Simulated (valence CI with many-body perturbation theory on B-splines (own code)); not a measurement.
## Hyperfine factors and g values of Mt XCVII

Calculated by relativistic CI+MBPT: three valence electrons over a frozen Dirac-Fock core [Ne], radial functions for each j: 11 s, 11 p, 9 d, 7 f, 5 g, 2 h, 1 i, with the one-electron correlation potential Σ1 (screened to all orders), the two-electron term Σ2, the three-electron term Σ3, Breit, model QED; selected single and double excitations, second order for the rest (own B-spline code, finite nucleus).

No measured spectrum was set against this ion. As an estimate, large intervals hold to a few tenths of a per cent, small ones and those within an open d or f shell to about a per cent.

A/g_I is the dipole constant over the nuclear g factor μ/I (μ in nuclear magnetons, uniformly magnetised nucleus), B/Q the quadrupole constant per barn. Both hold the static response of the core; the bare values leave it out. Large factors of s and p1/2 electrons are usually good to 5 to 10 %; those of open d and f shells near neutrality can be off by tens of per cent, and small factors of p3/2, d and f electrons come from cancelling terms and can be off by a factor of two or in sign, in half-filled shells by more. B is blank for J = 1/2, where it vanishes, and for nearly pure S terms. Energies count from the lowest level.

Levels are named by their leading jj configuration (3d3/2^4 stands for four electrons in 3d with j = 3/2), which in mixed levels can hold well under half, so a name can repeat and another be missing. Letters in brackets count levels of one name in rising energy.

```tsv
Level	E (× 10³ cm⁻¹)	g	A/g_I (MHz)	A/g_I bare	B/Q (MHz/b)	B/Q bare
(3s^2 3p1/2) J=1/2	0.00	0.616	2.33e+07	2.30e+07		
(3s 3p1/2^2) J=1/2	2579.3	1.983	5.54e+07	5.45e+07		
(3s^2 3p3/2) J=3/2	20923	1.301	889000	879000	2000000	1990000
(3s 3p1/2 3p3/2) J=3/2 [a]	23049	1.564	9410000	9250000	1660000	1640000
(3s 3p1/2 3p3/2) J=5/2	23301	1.298	1.63e+07	1.60e+07	1870000	1850000
(3s 3p1/2 3p3/2) J=3/2 [b]	23481	0.960	3050000	3020000	630000	627000
(3s 3p1/2 3p3/2) J=1/2	23705	1.298	-2.48e+07	-2.44e+07		
(3s^2 3d3/2) J=3/2	24132	0.840	34700	61900	605000	606000
(3s 3p1/2 3d3/2) J=3/2 [a]	25800	0.575	-3710000	-3610000	449000	453000
(3s 3p1/2 3d3/2) J=5/2	26075	0.981	1.60e+07	1.58e+07	301000	309000
(3p1/2^2 3p3/2) J=3/2	26115	1.166	4990000	4920000	1310000	1300000
(3s 3p1/2 3d3/2) J=1/2	26482	0.413	-2.55e+07	-2.50e+07		
(3s 3p1/2 3d3/2) J=3/2 [b]	26690	1.242	1.07e+07	1.05e+07	714000	711000
(3s^2 3d5/2) J=5/2	27817	1.171	229000	237000	372000	373000
(3p1/2^2 3d3/2) J=3/2	28897	0.764	484000	493000	368000	375000
(3s 3p1/2 3d5/2) J=5/2 [a]	29991	1.335	4690000	4630000	348000	349000
(3s 3p1/2 3d5/2) J=7/2	30206	1.206	1.14e+07	1.12e+07	242000	245000
(3s 3p1/2 3d5/2) J=5/2 [b]	30350	1.015	150000	171000	317000	317000
(3s 3p1/2 3d5/2) J=3/2	30382	1.113	-1.54e+07	-1.51e+07	196000	197000
(3p1/2^2 3d5/2) J=5/2	33046	1.171	152000	175000	317000	319000
(3s 3p3/2^2) J=5/2	44120	1.427	1.18e+07	1.16e+07	143000	142000
(3s 3p3/2^2) J=1/2	44628	1.939	5.56e+07	5.47e+07		
(3s 3p3/2^2) J=3/2	44721	1.171	-1.01e+07	-9890000	-119000	-118000
(3s 3p3/2 3d3/2) J=5/2 [a]	46744	1.189	8920000	8780000	131000	130000
(3p1/2 3p3/2^2) J=3/2	46896	1.399	4010000	3950000	-158000	-159000
(3s 3p3/2 3d3/2) J=1/2 [a]	47026	2.118	3.45e+07	3.39e+07		
(3s 3p3/2 3d3/2) J=3/2 [a]	47061	1.220	-2130000	-2080000	135000	130000
(3s 3p3/2 3d3/2) J=7/2	47117	1.175	8500000	8370000	2350000	2340000
(3p1/2 3p3/2^2) J=1/2	47150	0.603	9350000	9220000		
(3s 3p3/2 3d3/2) J=5/2 [b]	47196	1.097	906000	910000	1240000	1230000
(3s 3p3/2 3d3/2) J=3/2 [b]	47554	1.012	3070000	3040000	-952000	-941000
(3s 3p3/2 3d3/2) J=5/2 [c]	47692	1.002	-50300	-31000	735000	737000
(3s 3p3/2 3d3/2) J=1/2 [b]	47821	0.610	1.73e+07	1.70e+07		
(3p1/2 3p3/2 3d3/2) J=5/2 [a]	49398	0.940	5780000	5700000	-136000	-132000
(3p1/2 3p3/2 3d3/2) J=3/2 [a]	49530	0.849	3260000	3220000	-1100000	-1090000
(3p1/2 3p3/2 3d3/2) J=1/2 [a]	49581	0.160	1.18e+07	1.16e+07		
(3p1/2 3p3/2 3d3/2) J=7/2	49643	0.980	3880000	3840000	2320000	2310000
(3s 3d3/2^2) J=3/2	49880	0.797	-6980000	-6840000	98700	96400
(3p1/2 3p3/2 3d3/2) J=5/2 [b]	49932	1.070	1400000	1390000	1390000	1380000
(3p1/2 3p3/2 3d3/2) J=1/2 [b]	49990	1.717	1.88e+07	1.85e+07
```

Cost: the run behind this needed 1.7 min (wall time) on one thread of Arm Neoverse V1. The host was shared with other jobs, which can slow a run.
